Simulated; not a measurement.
Values are calculated unless marked as measured or tabulated.
Rg, 111 electrons, occupied as [Rn] 5f14 6d10 7s1 (a chosen configuration; the ground configuration is not known).

Level of theory: non-relativistic Kohn-Sham, PBE, spin-unpolarised, spherical densities, point nucleus; relativity is left out, which matters for an element this heavy (a radial shooting solver on a logarithmic mesh with Libxc functionals).

Energy parts (eV):
total: -1090675.00
kinetic: 1090494.38
electron-nucleus: -2585982.53
Hartree: 420927.50
exchange-correlation: -16114.35

Orbitals (lengths in bohr, moments of r in powers of bohr; <r^-3> diverges for s and p1/2; r(90%) holds 90 % of the orbital's charge):
| orbital | occ. | eigenvalue (eV) | <1/r> | r(90%) | <r> | <r^-3> |
|---|---|---|---|---|---|---|
| 1s | 2 | -148347.8 | 110.4 | 0.0242 | 0.01361 | - |
| 2s | 2 | -26730.29 | 26.39 | 0.0865 | 0.05656 | - |
| 2p | 6 | -26021.38 | 26.45 | 0.0766 | 0.04759 | 50540 |
| 3s | 2 | -7173.869 | 10.57 | 0.202 | 0.1388 | - |
| 3p | 6 | -6812.362 | 10.54 | 0.194 | 0.1311 | 11900 |
| 3d | 10 | -6136.422 | 10.52 | 0.173 | 0.1127 | 2210 |
| 4s | 2 | -2006.784 | 4.967 | 0.406 | 0.2868 | - |
| 4p | 6 | -1828.930 | 4.902 | 0.406 | 0.2837 | 3364 |
| 4d | 10 | -1494.505 | 4.779 | 0.403 | 0.2749 | 587.8 |
| 4f | 14 | -1023.221 | 4.601 | 0.383 | 0.2534 | 166.4 |
| 5s | 2 | -480.6479 | 2.446 | 0.787 | 0.5619 | - |
| 5p | 6 | -403.1364 | 2.364 | 0.812 | 0.5754 | 939.8 |
| 5d | 10 | -262.3659 | 2.189 | 0.873 | 0.6080 | 146.7 |
| 5f | 14 | -82.9689 | 1.848 | 1.05 | 0.6984 | 30.99 |
| 6s | 2 | -71.5136 | 1.094 | 1.68 | 1.192 | - |
| 6p | 6 | -46.4973 | 0.9958 | 1.86 | 1.301 | 174.1 |
| 6d | 10 | -8.6084 | 0.7303 | 2.72 | 1.777 | 15.66 |
| 7s | 1 | -3.7389 | 0.3383 | 5.57 | 3.685 | - |

The highest occupied level is 7s at -3.739 eV. Virial ratio -V/T = 2.00017.

The calculation behind this took 0.14 s on one thread (processor not recorded).
